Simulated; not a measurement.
Isomers of C2H9GaSi, relaxed with PBE0-D4/def2-TZVP; electronic energies, one conformer each and not always the lowest. Functionals use def2-TZVPP; CBS adds triple-zeta CCSD(T) − MP2 to the MP2 limit of def2-TZVPP and def2-QZVPP.

Outer-core shells of Ga are correlated without core-valence functions. Scalar relativity is left out up to krypton. Spin–orbit coupling is left out.

Question: Order them by energy at frozen-core CCSD(T)/CBS, lowest first. (Best estimate.)
A. `CC[SiH2][GaH2]`
B. `C[SiH2][CH2][GaH2]`
C. `[SiH3]C[CH2][GaH2]`

Answer: B (0.0 kJ/mol), A (44.9 kJ/mol), C (68.6 kJ/mol).

Question: How do B2PLYP, B3LYP, B3LYP-D4, PBE0-D4 place them (kJ/mol, against `C[SiH2][CH2][GaH2]`)? (An estimate is asked.)

Answer: the program gave:
```tsv
isomer	B2PLYP	B3LYP	B3LYP-D4	PBE0-D4
`CC[SiH2][GaH2]`	42.4	36.6	36.3	33.5
`[SiH3]C[CH2][GaH2]`	73.1	74.8	69.2	67.1
```

B3LYP here is the variant with VWN-RPA as its local correlation; programs differ in this.

Wall times of runs on species here (13 atoms): PBE0-D4/def2-TZVPP single point (3 runs), 2.2 to 7 s each; CCSD(T)/def2-TZVPP single point (3 runs), 64 s to 5.3 min each. They ran on 4 threads of Arm Neoverse V1 or Intel Xeon 6975P-C. The hosts were shared, and the program was a development build.
